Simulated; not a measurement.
Reactions of `[F][Ge][Br]`.

Gas-phase electronic energies from the program, PBE0-D4/def2-TZVP geometries. CCSD(T)/CBS adds triple-zeta CCSD(T) − MP2 to the extrapolated MP2 energy (def2 sets, frozen cores). This one scheme is used for every species, atoms too. DFT in def2-TZVPP. No spin–orbit coupling; open shells (•) take unrestricted orbitals. Spin–orbit coupling would lower the free atoms: a little for F; clearly for Br, Ge. Bonds to Br, Ge are less sure, by a few kJ/mol each and by 10 to 20 or more in all where they break to atoms, as the def2 sets lack core-valence functions. Scalar relativity is left out up to krypton. One conformer a species, not always the lowest.

```json
{"reaction": "`[F][Ge][Br]` + H₂S → `[SH][Ge][Br]` + H–F", "B2PLYP (kJ/mol)": "22", "CCSD/CBS(def2) (kJ/mol)": "14", "r2SCAN-D4 (kJ/mol)": "17"}
{"reaction": "`[F][Ge][Br]` + NH₃ → `[NH2][Ge][Br]` + H–F", "B2PLYP (kJ/mol)": "44", "CCSD/CBS(def2) (kJ/mol)": "34", "r2SCAN-D4 (kJ/mol)": "43"}
{"reaction": "`[F][Ge][Br]` + `CNC` → `C[N](C)[Ge][F]` + HBr", "B2PLYP (kJ/mol)": "47", "CCSD/CBS(def2) (kJ/mol)": "44", "r2SCAN-D4 (kJ/mol)": "45"}
{"reaction": "`[F][Ge][Br]` + H₂O → `[OH][Ge][Br]` + H–F", "B2PLYP (kJ/mol)": "20", "CCSD/CBS(def2) (kJ/mol)": "17", "r2SCAN-D4 (kJ/mol)": "21"}
{"reaction": "`[F][Ge][Br]` → Br• + F• + Ge•", "B2PLYP (kJ/mol)": "880", "CCSD/CBS(def2) (kJ/mol)": "875", "r2SCAN-D4 (kJ/mol)": "903"}
```

Give the CCSD(T)/CBS values in the same order. (An estimate is asked.)

The program gave: 11, 33, 39, 16, 903 kJ/mol.

Largest T1 diagnostic: 0.015, for `C[N](C)[Ge][F]`.

Wall times of runs on species here (2 to 11 atoms): PBE0-D4/def2-TZVPP single point (11 runs), 0.15 to 3.6 s each; r2SCAN-D4/def2-TZVPP single point (11 runs), 0.45 to 6.5 s each; PBE0-D4/def2-TZVP relaxation (11 runs), 0.6 to 31 s each; PBE0-D4/def2-TZVP vibrational analysis (11 runs), 0.8 s to 3.1 min each. They ran on 2 to 4 threads of various AMD EPYC, Arm Neoverse and Intel Xeon processors (where recorded). Some hosts were shared with other jobs. The program was a development build.
